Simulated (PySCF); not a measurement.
A geometry optimisation on fluoroiodoacetonitrile (`N#C[C@H](F)I`).

Computed with PBE0-D3(BJ)/def2-SVP geometry optimisation, gas phase, def2 core potentials past Kr (PySCF 2.14.0). Start geometry: GFN2-xTB. A driver script takes a list of jobs; this job's settings line and coordinates (Å) are shown.

Input:
```
{"job": {"xc": "PBE0", "basis": "def2-SVP", "d3": "d3bj", "grid": 1, "maxiter": 30, "shake": 0.01, "kind": "geom"}, "charge": 0, "multiplicity": 1}
N      2.147110     0.466090    -0.066670
C      1.034210     0.144540    -0.014370
C     -0.360790    -0.269970     0.057230
F     -0.615930    -1.169250    -0.892210
I     -1.602240     1.493960    -0.171330
H     -0.578200    -0.695380     1.042680
```

Output:
```
step   0  E = -528.65177363  max force = 0.009268
step   1  E = -528.64384292  max force = 0.115774
step   2  E = -528.65053276  max force = 0.035593
step   3  E = -528.65188552  max force = 0.004851
step   4  E = -528.65211512  max force = 0.004876
step   5  E = -528.65224341  max force = 0.001216
step   6  E = -528.65224858  max force = 0.000484
step   7  E = -528.65224966  max force = 0.000124
optimisation converged
```

Energies in Eh; «max force» is the largest Cartesian gradient component in Eh/bohr.

Question: At which steps does the energy rise by more than 1e-5 Eh?

Answer: At step 1 (+7.93 mEh).

Question: Give the first gradient maximum in eV/Å.

Answer: With 1 Eh/bohr = 51.422 eV/Å, 0.477 eV/Å.

Summary of the converged run: final energy -528.65225 Eh after 7 steps; dipole 2.60 D.

Question: Give the final coordinates.

Answer: 0.023 Å rms from the input after alignment:
```
atom  x, y, z in Å
N1     1.6104    1.4605   -0.3862
C2     0.8176    0.6428   -0.1841
C3    -0.1553   -0.4115    0.0712
F4    -0.2110   -1.2785   -0.9530
I5    -2.1102    0.4745    0.4132
H6     0.0858   -0.9387    1.0058
```

Question: How long does this job take on one thread, Arm Neoverse N1 (aarch64), shared host with 64 logical CPUs at a one-minute load of 59? And the peak memory of the process?

Answer: About 50 s, with 0.38 GiB resident at the peak, the Python interpreter and its libraries included.
Labels such as C1 count atoms from 1, the log's own numbers from 0.
